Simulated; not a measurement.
The same substitution along the group F, Cl, Br.

Computed with an electronic-structure code on PBE0-D4/def2-TZVP structures; ΔE is electronic, products minus reactants. CCSD(T)/CBS is the MP2 limit (def2-TZVPP, def2-QZVPP) plus CCSD(T) − MP2 in def2-TZVPP, frozen cores. This one scheme is used for every species. For Br outer-core shells are correlated without core-valence functions, which leaves a few kJ/mol of doubt a bond. Scalar relativity is left out up to krypton. One conformer a species, not always the lowest.

(1) Order these by ΔE at CCSD(T)/CBS, lowest first. (An estimate is asked.)
A. `BC(F)[SiH3]` + CH₃OH → `BC([SiH3])OC` + H–F
B. `BC([SiH3])Br` + CH₃OH → `BC([SiH3])OC` + HBr
C. `BC([SiH3])Cl` + CH₃OH → `BC([SiH3])OC` + HCl

Largest T1 diagnostic: 0.013, for `BC([SiH3])OC`.

Results:

(1) A (-0.21 eV), C (+0.27 eV), B (+0.44 eV).

Wall times of runs on species here: CCSD(T)/def2-TZVPP single point (8 runs), 0.25 s to 4.9 min each. They ran on 2 to 4 threads of various AMD EPYC, Arm Neoverse and Intel Xeon processors (where recorded). Some shared hosts; development build.
